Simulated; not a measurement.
Z-matrix (Å, degrees):
```
C
Al 1 1.964
S 1 1.847 2 80.4
H 1 1.089 2 119.7 3 -106.0
H 1 1.088 2 123.2 3 105.1
H 2 1.584 1 118.1 3 92.4
H 2 1.585 1 118.0 3 -90.9
C 3 1.755 1 102.4 2 -101.1
C 8 1.325 3 123.6 1 133.4
H 8 1.086 3 114.2 1 -51.0
H 9 1.084 8 120.4 3 174.3
H 9 1.084 8 121.9 3 -5.5
```

The species carries charge 0 and has multiplicity 1. The bonds changed during the relaxation, so this is another structure than the one it started from.

(1) List the PBE0/def2-TZVPP orbital energies in eV. (Estimate.)

Answers

(1) The calculation gave: Occupied: -2423.36, -1527.08, -279.55, -278.72, -278.56, -218.64, -162.48, -162.39, -162.29, -112.98, -73.08, -72.92, -72.89, -23.48, -21.25, -18.08, -16.13, -13.63, -12.98, -12.33, -11.43, -10.61, -9.81, -8.82, -8.63, -8.05, -6.69. Lowest empty: -0.91, 0.01, 0.42, 0.94, 1.21, 1.77, 2.21, 2.43.
